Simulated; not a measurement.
The gradient vanishes at this geometry of H6Si3.

```xyz
9

Si     0.0747    -0.4841     1.6671
Si     1.6335    -0.3972    -0.1312
Si    -1.6287     0.3665     0.2367
H      1.4113     0.6447    -1.1681
H      3.0547    -0.3356     0.2951
H      1.4057    -1.7308    -0.7657
H     -3.0110     0.0526     0.6797
H     -1.4220     1.8378     0.3973
H     -1.5179     0.0460    -1.2107
```
Charge 0, spin multiplicity 1.

### Question
Is this stationary point a minimum or a saddle point for B3LYP (VWN5)-D3(BJ)/def2-TZVP, restricted? Give the evidence from the Hessian.

### Answer
Minimum. Vibrational wavenumbers (cm⁻¹): 109, 113, 154, 284, 327, 419, 419, 491, 566, 851, 882, 913 (the lowest ones). The finite-difference Hessian keeps the D3 coordination weights fixed. Another start of this set ends 68.4 kJ/mol lower at this level ([SiH2]1[SiH2][SiH2]1; D3h).
